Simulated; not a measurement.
Species: Ca I. Configuration: [Ar] 4s2. Calculated with a radial shooting solver on a logarithmic mesh with Libxc functionals: scalar-relativistic Kohn-Sham, PBE, spin-unpolarised, spherical densities, finite nucleus; Fermi nuclear charge, rms radius 3.4776 fm.

Normalised radial functions P(r) = r R(r), r in bohr:

```
   r/bohr * 1s (the largest magnitude, 3.25, reaches the edge; | marks zero)
 0.009787 |                       *
  0.01285 |                             *
  0.01686 |                                   *
  0.02213 |                                          *
  0.02905 |                                                *
  0.03813 |                                                    *
  0.05005 |                                                      *
   0.0657 |                                                    *
  0.08624 |                                             *
   0.1132 |                                   *
   0.1486 |                       *
   0.1966 |            *
    0.258 |    *
   0.3387 | *
   0.4446 *
   0.5835 *
   0.7659 *
    1.005 *
     1.32 *
    1.732 *
    2.274 *
    2.984 *
    3.917 *
    5.141 *
    6.749 *
    8.858 *
    11.63 *
```

1s: eigenvalue -3949.4 eV, 0 radial nodes, <r> = 0.0768 bohr, 90 % of the charge inside 0.137 bohr.

The run behind this took 0.06 s of wall time on one thread (processor not recorded).
